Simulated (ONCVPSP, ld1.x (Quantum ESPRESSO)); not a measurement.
## Pseudopotentials across the periodic table

Generated with ld1.x 7.5 (TM, RRKJ, ultrasoft, PAW), atompaw 4.2 or ONCVPSP 4.0.1. The cutoff is in Ry: for ld1.x and atompaw files where the sum of valence levels is converged to 10 mRy in a Bessel basis, for ONCV files where the hardest occupied wave has 1 mHa per electron of residual kinetic energy. The error is the largest all-electron minus pseudo excitation energy over each file’s own four to seven test configurations (ionisations up to +4, promotions, holes and added fractions of an electron), all of which were solved. The labels leave out finer settings (local radius, basis sizes, second energies), which also bear on the numbers. Spin-polarised tests are not counted. The rows are a selection from randomly drawn settings: files with unsolved tests, undetermined cutoffs or missed reference levels are left out.

A true bound ghost makes a file unfit for plane-wave use even where its test errors are small: the radial tests pick states by their node count and pass the ghost by.

| element | potential | cutoff (Ry) | largest error (meV) | bound ghosts |
| --- | --- | --- | --- | --- |
| N | ONCV, PBE, scalar-relativistic, rc 1.05/1.30 (sp), local smoothed, core correction yes, reference 2s1 2p4, qcut 5.8/11.2, projectors 2/2 | 139 | +362 | none |
| S | ONCV, PBEsol, scalar-relativistic, rc 0.98/0.92/1.02 (spd), local smoothed, core correction no, reference 2s2 2p6 3s2 3p3, qcut 16.2/15.2/11.4, projectors 2/2/1 | 191 | +1162 | none |
| Ag | ONCV, PBE, fully relativistic, rc 1.40/1.50/1.90/1.90 (spdf), local smoothed, core correction yes, reference 4s2 4p6 4d9 5s2, qcut 7.2/11.1/8.5/6.1, projectors 3/3/2/1 | 65 | -362 | none |

**Question.** Fill in the row for Br: ONCV, LDA (Perdew-Wang 92), scalar-relativistic, rc 1.00/1.10/0.70 (spd), local smoothed, core correction yes, reference 3s2 3p6 3d10 4s2 4p5, qcut 10.9/11.9/23.8, projectors 2/2/2.

**Answer.** cutoff 433 Ry, largest error -8.3 meV, bound ghosts: none.

**Question.** Fill in the row for P: RRKJ, PBEsol, scalar-relativistic, rc 1.35/1.30 (sp), local s, core correction no, reference 3s2 3p2.

**Answer.** cutoff 50 Ry, largest error +176 meV, bound ghosts: none.

**Question.** Fill in the row for At: ONCV, LDA (Perdew-Wang 92), scalar-relativistic, rc 1.50/1.35/1.05 (spd), local smoothed, core correction yes, reference 5s2 5p6 5d10 6s1.5 6p5.5, qcut 8.8/8.2/9, projectors 2/2/2.

**Answer.** cutoff 80 Ry, largest error -13 meV, bound ghosts: s.

Timing: 6 timed runs behind this took 2 to 5.6 s of wall time each (median 4.1 s), on one thread (processor not recorded).
